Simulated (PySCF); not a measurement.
B3LYP has the VWN-RPA correlation part, as in Gaussian. 

The numbers are results of B3LYP-D3(BJ)/def2-TZVP in PySCF, not measurements.

```python
import json, numpy as np
from pyscf import gto, dft
from fastk import lowrank_exchange
atoms = """
C     -1.517220    -0.293191    -0.121350
C     -0.367149     0.176753    -0.600578
Si     1.238596     0.133659     0.342858
H     -1.586221    -0.737090     0.866171
H     -2.439953    -0.256593    -0.691060
H     -0.368913     0.609248    -1.598997
H      2.261728    -0.645049    -0.397457
H      1.771928     1.504830     0.534399
H      1.007204    -0.492568     1.666015
"""
def scf(charge, spin, dm0=None):
    mol = gto.M(atom=atoms, basis='def2-tzvp', ecp={}, charge=charge, spin=spin, verbose=4, max_memory=5040)
    mf = dft.KS(mol, xc='b3lyp').density_fit(auxbasis="def2-universal-jkfit")
    mf.disp = 'd3bj'
    mf.grids.level = 3
    mf.conv_tol = 1e-8
    mf.max_cycle = 60
    mf.kernel(dm0)
    if not mf.converged:
        mf = mf.newton().run(mf.mo_coeff, mf.mo_occ).undo_soscf()
    return mf
mf = scf(0, 0)
lowrank_exchange(mf)  # same exchange matrices as the stock routine, built faster for response steps
e, occ = np.ravel(mf.mo_energy), np.ravel(mf.mo_occ)
ev = 27.211386245988
occupied, empty = np.sort(e[occ > 0]) * ev, np.sort(e[occ == 0]) * ev
print("highest occupied levels (eV):", np.round(occupied[-6:], 3))
print("lowest empty levels (eV):", np.round(empty[:6], 3))
res = dict(converged=bool(mf.converged), energy=mf.e_tot, dispersion=float(mf.get_dispersion()) if mf.do_disp() else 0.0, nlc=bool(mf.do_nlc()), nao=mf.mol.nao, cycles=mf.cycles,
           occupied=occupied[-8:].tolist(), empty=empty[:8].tolist(), dipole=mf.dip_moment().tolist(), s2=float(mf.spin_square()[0]),
           mulliken=mf.mulliken_pop(verbose=3)[1].tolist(), meta_lowdin=mf.mulliken_meta(verbose=3)[1].tolist())
mf.grids = dft.gen_grid.Grids(mf.mol).set(level=1).build()  # coarser grid for the response steps
for singlet, n in ((True, 6), (False, 3)):
    td = mf.TDA(); td.singlet = singlet; td.nstates = n; td.conv_tol = 1e-4; td.kernel(); td.analyze(verbose=3)
    res["singlets" if singlet else "triplets"] = dict(e=(td.e * ev).tolist(), converged=np.ravel(td.converged).tolist(), f=td.oscillator_strength().tolist() if singlet else None)
dm = mf.make_rdm1()
res["vertical"] = []
for charge, spin in [(1, 1)]:
    ion = scf(charge, spin, np.array([dm / 2, dm / 2]) if dm.ndim == 2 else dm.sum(0))
    res["vertical"].append(dict(charge=charge, spin=spin, energy=ion.e_tot, converged=bool(ion.converged), s2=float(ion.spin_square()[0]), homo=float(np.ravel(ion.mo_energy)[np.ravel(ion.mo_occ) > 0].max() * ev)))
json.dump(res, open("result.json", "w"))
```

Output (fastk is a local helper that only speeds up exchange builds; the second block of atomic charges is the meta-Löwdin one):

```
nuclear repulsion = 98.2350412597725
number of shells = 59
number of NR pGTOs = 203
number of NR cGTOs = 135
basis = def2-tzvp
ecp = {}

******** <class 'pyscf.df.df_jk.DFRKS'> ********
method = DFRKS
initial guess = minao
damping factor = 0
level_shift factor = 0
DIIS = <class 'pyscf.scf.diis.CDIIS'>
diis_start_cycle = 1
diis_space = 8
diis_damp = 0
SCF conv_tol = 1e-08
SCF conv_tol_grad = None
SCF max_cycles = 60
direct_scf = False
XC library pyscf.dft.libxc version 7.1.2
    S. Lehtola, C. Steigemann, M. J. T. Oliveira, and M. A. L. Marques,  SoftwareX 7, 1–5 (2018)
XC functionals = b3lyp
    P. J. Stephens, F. J. Devlin, C. F. Chabalowski, and M. J. Frisch,  J. Phys. Chem. 98, 11623 (1994)
radial grids:
    Treutler-Ahlrichs [JCP 102, 346 (1995); DOI:10.1063/1.469408] (M4) radial grids

becke partition: Becke, JCP 88, 2547 (1988); DOI:10.1063/1.454033
grids dens level: 3
symmetrized grids: False
small_rho_cutoff = 0
Initial guess from minao.
tot grids = 106264
******** <class 'pyscf.df.df.DF'> ********
auxbasis = def2-universal-jkfit
Calc dispersion correction with DFTD3.
Parameters: xc=b3lyp, version=d3bj, atm=False
init E= -369.314973889443
  HOMO = -0.323726426691046  LUMO = -0.0973488323382021  gap/eV = 6.16005
cycle= 1 E= -369.32995805506  delta_E= -0.015  |g|= 0.338  |ddm|= 2.08
  HOMO = -0.220340654311514  LUMO = 0.0215552744915563  gap/eV = 6.58232
cycle= 2 E= -369.315674934293  delta_E= 0.0143  |g|= 0.401  |ddm|= 0.492
  HOMO = -0.287906168493443  LUMO = -0.0283201927676835  gap/eV = 7.06369
cycle= 3 E= -369.358662436355  delta_E= -0.043  |g|= 0.0395  |ddm|= 0.312
  HOMO = -0.285935536657504  LUMO = -0.0259668064155925  gap/eV = 7.07411
cycle= 4 E= -369.35880482159  delta_E= -0.000142  |g|= 0.0331  |ddm|= 0.0398
  HOMO = -0.284997827975872  LUMO = -0.02506773486245  gap/eV = 7.07306
cycle= 5 E= -369.359083765616  delta_E= -0.000279  |g|= 0.00497  |ddm|= 0.0211
  HOMO = -0.285365283822792  LUMO = -0.0254537125220864  gap/eV = 7.07255
cycle= 6 E= -369.359090573014  delta_E= -6.81e-06  |g|= 0.000246  |ddm|= 0.00366
  HOMO = -0.285334550783301  LUMO = -0.0254132575153854  gap/eV = 7.07282
cycle= 7 E= -369.359090590211  delta_E= -1.72e-08  |g|= 7.14e-05  |ddm|= 0.00031
  HOMO = -0.285335249459845  LUMO = -0.0254151999750718  gap/eV = 7.07278
cycle= 8 E= -369.359090591743  delta_E= -1.53e-09  |g|= 1.86e-05  |ddm|= 9.01e-05
  HOMO = -0.285333750335695  LUMO = -0.0254139002389593  gap/eV = 7.07278
Extra cycle  E= -369.359090591784  delta_E= -4.06e-11  |g|= 1.54e-05  |ddm|= 3.1e-05
converged SCF energy = -369.359090591784
highest occupied levels (eV): [-12.61  -11.235  -9.667  -9.422  -8.818  -7.764]
lowest empty levels (eV): [-0.692  0.675  1.205  1.599  1.671  1.846]
Calc dispersion correction with DFTD3.
Parameters: xc=b3lyp, version=d3bj, atm=False
Dipole moment(X, Y, Z, Debye): -0.66012, -0.01972, -0.30176
 ** Mulliken atomic charges  **
charge of    0C =     -0.23833
charge of    1C =     -0.20638
charge of    2Si =      0.27972
charge of    3H =      0.11721
charge of    4H =      0.11544
charge of    5H =      0.10951
charge of    6H =     -0.05754
charge of    7H =     -0.05754
charge of    8H =     -0.06209
 ** Mulliken atomic charges  **
charge of    0C =     -0.21280
charge of    1C =     -0.34495
charge of    2Si =      0.51592
charge of    3H =      0.11495
charge of    4H =      0.11887
charge of    5H =      0.12047
charge of    6H =     -0.10451
charge of    7H =     -0.10451
charge of    8H =     -0.10345
tot grids = 31608

******** <class 'pyscf.tdscf.rks.TDA'> for <class 'pyscf.df.df_jk.DFRKS'> ********
nstates = 6 singlet
deg_eia_thresh = 1.000e-03
wfnsym = None
conv_tol = 0.0001
eigh lindep = 1e-12
eigh level_shift = 0
eigh max_cycle = 100

Excitation energies (eV)
[6.75357989 7.41146462 7.46722944 7.71834502 7.9372164  8.29400978]

** Singlet excitation energies and oscillator strengths **
Excited State   1:      6.75358 eV    183.58 nm  f=0.0025
Excited State   2:      7.41146 eV    167.29 nm  f=0.0039
Excited State   3:      7.46723 eV    166.04 nm  f=0.4913
Excited State   4:      7.71835 eV    160.64 nm  f=0.0026
Excited State   5:      7.93722 eV    156.21 nm  f=0.0000
Excited State   6:      8.29401 eV    149.49 nm  f=0.1045

******** <class 'pyscf.tdscf.rks.TDA'> for <class 'pyscf.df.df_jk.DFRKS'> ********
nstates = 3 triplet
deg_eia_thresh = 1.000e-03
wfnsym = None
conv_tol = 0.0001
eigh lindep = 1e-12
eigh level_shift = 0
eigh max_cycle = 100

Excitation energies (eV)
[4.32278186 6.13792464 7.21963715]

** Triplet excitation energies and oscillator strengths **
Excited State   1:      4.32278 eV    286.82 nm  f=0.0000
Excited State   2:      6.13792 eV    202.00 nm  f=0.0000
Excited State   3:      7.21964 eV    171.73 nm  f=0.0000

nuclear repulsion = 98.2350412597725
number of shells = 59
number of NR pGTOs = 203
number of NR cGTOs = 135
basis = def2-tzvp
ecp = {}

******** <class 'pyscf.df.df_jk.DFUKS'> ********
method = DFUKS
initial guess = minao
damping factor = 0
level_shift factor = 0
DIIS = <class 'pyscf.scf.diis.CDIIS'>
diis_start_cycle = 1
diis_space = 8
diis_damp = 0
SCF conv_tol = 1e-08
SCF conv_tol_grad = None
SCF max_cycles = 60
direct_scf = False
number electrons alpha = 16  beta = 15
XC library pyscf.dft.libxc version 7.1.2
    S. Lehtola, C. Steigemann, M. J. T. Oliveira, and M. A. L. Marques,  SoftwareX 7, 1–5 (2018)
XC functionals = b3lyp
    P. J. Stephens, F. J. Devlin, C. F. Chabalowski, and M. J. Frisch,  J. Phys. Chem. 98, 11623 (1994)
radial grids:
    Treutler-Ahlrichs [JCP 102, 346 (1995); DOI:10.1063/1.469408] (M4) radial grids

becke partition: Becke, JCP 88, 2547 (1988); DOI:10.1063/1.454033
grids dens level: 3
symmetrized grids: False
small_rho_cutoff = 0
tot grids = 106264
******** <class 'pyscf.df.df.DF'> ********
auxbasis = def2-universal-jkfit
Calc dispersion correction with DFTD3.
Parameters: xc=b3lyp, version=d3bj, atm=False
init E= -369.359090591784
  alpha nocc = 16  HOMO = -0.285335302674351  LUMO = -0.0254153727538657
  beta  nocc = 15  HOMO = -0.324040452481156  LUMO = -0.285335302674355

WARN: HOMO -0.285335302674351 >= LUMO -0.285335302674355

cycle= 1 E= -368.936493604118  delta_E= 0.423  |g|= 0.258  |ddm|= 0.365
  alpha nocc = 16  HOMO = -0.549940818393806  LUMO = -0.3444149944062
  beta  nocc = 15  HOMO = -0.546919229722284  LUMO = -0.525269843406235
  HOMO = -0.546919229722  LUMO = -0.525269843406  gap/eV = 0.58911
cycle= 2 E= -368.785823761706  delta_E= 0.151  |g|= 0.53  |ddm|= 0.558
  alpha nocc = 16  HOMO = -0.565632699080196  LUMO = -0.257504731693402
  beta  nocc = 15  HOMO = -0.562546089811752  LUMO = -0.480539591481257
  HOMO = -0.562546089812  LUMO = -0.480539591481  gap/eV = 2.23151
cycle= 3 E= -368.980267966361  delta_E= -0.194  |g|= 0.0761  |ddm|=  0.4
  alpha nocc = 16  HOMO = -0.548688100459716  LUMO = -0.251621190816358
  beta  nocc = 15  HOMO = -0.543962336422034  LUMO = -0.466556258624745
  HOMO = -0.543962336422  LUMO = -0.466556258625  gap/eV = 2.10633
cycle= 4 E= -368.985130470931  delta_E= -0.00486  |g|= 0.0129  |ddm|= 0.0894
  alpha nocc = 16  HOMO = -0.547602681405685  LUMO = -0.249667413919607
  beta  nocc = 15  HOMO = -0.543227259024829  LUMO = -0.461861713362826
  HOMO = -0.543227259025  LUMO = -0.461861713363  gap/eV = 2.21407
cycle= 5 E= -368.985243118163  delta_E= -0.000113  |g|= 0.00479  |ddm|= 0.0145
  alpha nocc = 16  HOMO = -0.547821547098845  LUMO = -0.249607084788011
  beta  nocc = 15  HOMO = -0.543500345870537  LUMO = -0.461476727302063
  HOMO = -0.543500345871  LUMO = -0.461476727302  gap/eV = 2.23198
cycle= 6 E= -368.985253598073  delta_E= -1.05e-05  |g|= 0.00372  |ddm|= 0.00529
  alpha nocc = 16  HOMO = -0.547964056557565  LUMO = -0.249677702915257
  beta  nocc = 15  HOMO = -0.54359869528306  LUMO = -0.461510120898989
  HOMO = -0.543598695283  LUMO = -0.461510120899  gap/eV = 2.23374
cycle= 7 E= -368.985261014912  delta_E= -7.42e-06  |g|= 0.00123  |ddm|= 0.00242
  alpha nocc = 16  HOMO = -0.547872068403614  LUMO = -0.249808395162574
  beta  nocc = 15  HOMO = -0.543478719807606  LUMO = -0.461545904212045
  HOMO = -0.543478719808  LUMO = -0.461545904212  gap/eV = 2.22951
cycle= 8 E= -368.98526254706  delta_E= -1.53e-06  |g|= 0.000252  |ddm|= 0.00146
  alpha nocc = 16  HOMO = -0.547829031852987  LUMO = -0.249802216401942
  beta  nocc = 15  HOMO = -0.543437189256123  LUMO = -0.461542065321517
  HOMO = -0.543437189256  LUMO = -0.461542065322  gap/eV = 2.22848
cycle= 9 E= -368.985262606905  delta_E= -5.98e-08  |g|= 7.76e-05  |ddm|= 0.000352
  alpha nocc = 16  HOMO = -0.547843585185361  LUMO = -0.249804381657007
  beta  nocc = 15  HOMO = -0.543450147463752  LUMO = -0.461540338140992
  HOMO = -0.543450147464  LUMO = -0.461540338141  gap/eV = 2.22888
cycle= 10 E= -368.985262613086  delta_E= -6.18e-09  |g|= 2.45e-05  |ddm|= 0.000102
  alpha nocc = 16  HOMO = -0.547836877316388  LUMO = -0.249807618597185
  beta  nocc = 15  HOMO = -0.54344412475081  LUMO = -0.461544697684293
  HOMO = -0.543444124751  LUMO = -0.461544697684  gap/eV = 2.22860
Extra cycle  E= -368.985262613513  delta_E= -4.27e-10  |g|= 1.98e-05  |ddm|= 3.98e-05
converged SCF energy = -368.985262613513  <S^2> = 0.75477472  2S+1 = 2.004769
```

Cost: around 60 core-seconds (rough).
